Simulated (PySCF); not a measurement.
```xyz
11

O     -2.8322     1.1888    -0.2667
Si    -1.4278     1.5260     0.2431
Si    -0.1445    -0.3994     0.6580
O     -1.2231    -1.5880     0.2647
Si     1.7999    -0.4854    -0.6529
H     -0.9467     2.9275     0.4185
H      0.2203    -0.4447     2.0988
H     -2.0965    -1.2698    -0.0013
H      2.6872     0.6267    -0.2295
H      2.5098    -1.7728    -0.4696
H      1.4537    -0.3088    -2.0827
```

Charge 0, multiplicity 1.

Give the Mulliken and meta-Löwdin atomic charges from ωB97X-D3(BJ)/def2-TZVP // B3LYP-D3(BJ)/def2-TZVP run with PySCF 2.14.0.


```csv
atom,Mulliken (e),meta-Löwdin (e)
O1,-0.51,-0.79
Si2,0.43,0.83
Si3,0.30,0.56
O4,-0.52,-0.75
Si5,0.04,0.25
H6,-0.01,-0.11
H7,-0.03,-0.10
H8,0.34,0.36
H9,-0.02,-0.09
H10,-0.01,-0.07
H11,-0.01,-0.08
```
